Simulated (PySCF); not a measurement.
**A computed series [M(NC)2]+**

Computed with PySCF 2.14.0, PBE0, def2-SVP on the ligands, density fitting, scalar-relativistic core potentials, no spin-orbit coupling, vacuum. Each member is relaxed from one template within its symmetry. Distances are means of the shortest metal–ligand contacts, charges and spins Mulliken's; removal energies are rigid, with the ligand's formal charge and no counterpoise, so too large; for an anion taken off a cation in vacuum most of it is the attraction of opposite charges, and multiply charged cations can part far more cheaply with an electron moved from ligand to metal. lcecp potentials hold a fixed number of 4f electrons in the core, out of states, spins and gaps. Ligands: NC cyanide bound by N.

```json
{"metal": "La", "basis on the metal": "lcecp-1-SVP with ECP46", "point group": "C2v", "M–NC (Å)": "2.226", "charge on M (e)": "1.68", "removal of one NC (eV)": "13.11", "strongest infrared band, degenerate modes summed (cm⁻¹)": "2054", "unstable modes (below −25 cm⁻¹)": "0"}
{"metal": "Pr", "basis on the metal": "lcecp-1-SVP with ECP48", "point group": "C2v", "M–NC (Å)": "2.191", "charge on M (e)": "1.64", "removal of one NC (eV)": "13.32", "strongest infrared band, degenerate modes summed (cm⁻¹)": "2054", "unstable modes (below −25 cm⁻¹)": "0"}
{"metal": "Sm", "basis on the metal": "lcecp-1-SVP with ECP51", "point group": "C2v", "M–NC (Å)": "2.148", "charge on M (e)": "1.61", "removal of one NC (eV)": "13.59", "strongest infrared band, degenerate modes summed (cm⁻¹)": "2055", "unstable modes (below −25 cm⁻¹)": "0"}
{"metal": "Er", "basis on the metal": "lcecp-1-SVP with ECP57", "point group": "C2v", "M–NC (Å)": "2.078", "charge on M (e)": "1.57", "removal of one NC (eV)": "14.11", "strongest infrared band, degenerate modes summed (cm⁻¹)": "2059", "unstable modes (below −25 cm⁻¹)": "0"}
{"metal": "Lu", "basis on the metal": "lcecp-1-SVP with ECP60", "point group": "C2v", "M–NC (Å)": "2.053", "charge on M (e)": "1.52", "removal of one NC (eV)": "14.35", "strongest infrared band, degenerate modes summed (cm⁻¹)": "2063", "unstable modes (below −25 cm⁻¹)": "0"}
```

Q: A further member has point group C2v, M–NC (Å) 2.112, charge on M (e) 1.59, removal of one NC (eV) 13.85, strongest infrared band, degenerate modes summed (cm⁻¹) 2056, unstable modes (below −25 cm⁻¹) 0. Which metal is it?

A: Tb, lcecp-1-SVP with ECP54. The answer isn't unique; the calculation gave this one.

From La to Lu the M–NC distance shrinks by 0.17 Å, the lanthanide contraction, and the energy to remove one NC rises by 1.24 eV.

One start shape was tried for each, so a minimum needn't be the lowest isomer.

Timing: 24 timed runs behind this (inputs of 5 atoms) took 0.4 to 40 s of wall time each (median 17 s), on 2 threads of Arm Neoverse V1 or Arm Neoverse V2. The hosts were shared with other jobs, which can slow a run.
